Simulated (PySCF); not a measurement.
## Computed properties of CH8FN3Si, SMILES FC[Si](N)(N)N

CH₈FN₃Si, SMILES N[Si](N)(N)CF. Geometry optimised at B3LYP-D3(BJ)/def2-SVP. This is a generated structure with no PubChem entry under its InChIKey; it may be hypothetical. The values are those of a single conformer. All values are computed for the isolated molecule unless a solvent is named; none is compared with measurement here.

**Structure.** All 36 harmonic modes at B3LYP-D3(BJ)/def2-SVP (PySCF) are real, so it is a minimum. With heavy atoms numbered as in [NH2:1][Si:2]([NH2:3])([NH2:4])[CH2:5][F:6], the shortest bond between them is C5–F6 at 1.404 Å and the longest Si2–C5 at 1.904 Å.

**Vibrations.** The strongest infrared lines (harmonic, unscaled, degenerate partners summed) lie at 940 cm⁻¹ (204 km/mol, Si 44 %, H 28 %, N 27 %), 457 cm⁻¹ (186 km/mol, H 65 %, N 32 %), 412 cm⁻¹ (174 km/mol, H 73 %, N 19 %). The softest mode is at 65 cm⁻¹ and the zero-point energy is 68.1 kcal/mol.

**Electronic structure.** HF/def2-TZVP (PySCF) places the frontier levels at -10.75 and 3.33 eV, a gap of 14.08 eV, and gives a dipole moment of 1.71 D and a mean polarisability of 53.8 bohr³. PBE/def2-TZVP (PySCF) at the same geometry gives -5.66 and -0.02 eV, so its gap is 8.44 eV narrower. An orbital gap is neither the optical nor the fundamental gap.

**Excitations.** TDA-M06-2X/def2-SVPD (PySCF) has S1 at 6.64 eV (187 nm, f = 0.032, weak); the most intense of the 10 singlets computed lies at 7.09 eV (f = 0.08). T1 (TDA) is at 6.42 eV, 0.22 eV under S1. TDA-PBE/def2-SVPD (PySCF) puts S1 at 5.42 eV. No vertical singlet excitation falls in the visible range (under 3.1 eV).

**NMR.** GIAO shifts at B3LYP/pcSseg-1 (PySCF) (non-relativistic, atoms alike by connectivity averaged): ¹³C at 84.3 ppm against TMS; ¹H from 0.7 to 4.6 ppm against TMS; ²⁹Si at -32.8 ppm against TMS; ¹⁹F at -306.6 ppm against CFCl3.

**Solvation.** SMD-PBE0/def2-SVP (PySCF) gives -3.6 kcal/mol in water, -4.4 kcal/mol in chloroform, -5.5 kcal/mol in dichloromethane (1 M in both phases, gas-phase geometry); of these solvents dichloromethane holds the molecule best.
